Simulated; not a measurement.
Polarisability of neutral radon, [Rn], at imaginary frequency. Calculated with a radial shooting solver on a logarithmic mesh with Libxc functionals: scalar-relativistic Kohn-Sham, PBE, spin-polarised, spherical densities, finite nucleus; Fermi nuclear charge, rms radius 5.6915 fm. Response by self-consistent Sternheimer equations with the Hartree and adiabatic LDA kernel, the relativistic mass of each level held fixed and spin-orbit coupling left out.

w (hartree),alpha1(iw) (bohr^3),alpha2(iw) (bohr^5)
0.00266,36.01,313.9
0.0143,35.96,313.6
0.0360,35.70,311.8
0.0697,34.89,306.0
0.118,33.04,292.5
0.186,29.69,267.0
0.280,24.80,227.5
0.413,18.99,177.4
0.605,13.27,124.8
0.892,8.493,78.36
1.35,5.019,43.49
2.12,2.737,20.97
3.59,1.309,8.463
6.94,0.4799,2.584
17.5,0.1101,0.4499

Static values: alpha1 = 36.01 bohr^3 (5.336 angstrom^3; uncoupled 60.58), alpha2 = 313.9 bohr^5, alpha3 = 5972 bohr^7. C6 = 444.7, C8 = 19940, triple-dipole C9 = 11290 atomic units. One-pole (London) frequency 4 C6 / (3 alpha1^2) = 0.457 hartree, against 0.284 for minus the highest occupied eigenvalue. Recommended static value: 35 bohr^3 (Schwerdtfeger and Nagle, 2023 table).

Run time: the run behind this took 1.6 s (wall time) on one thread (processor not recorded).
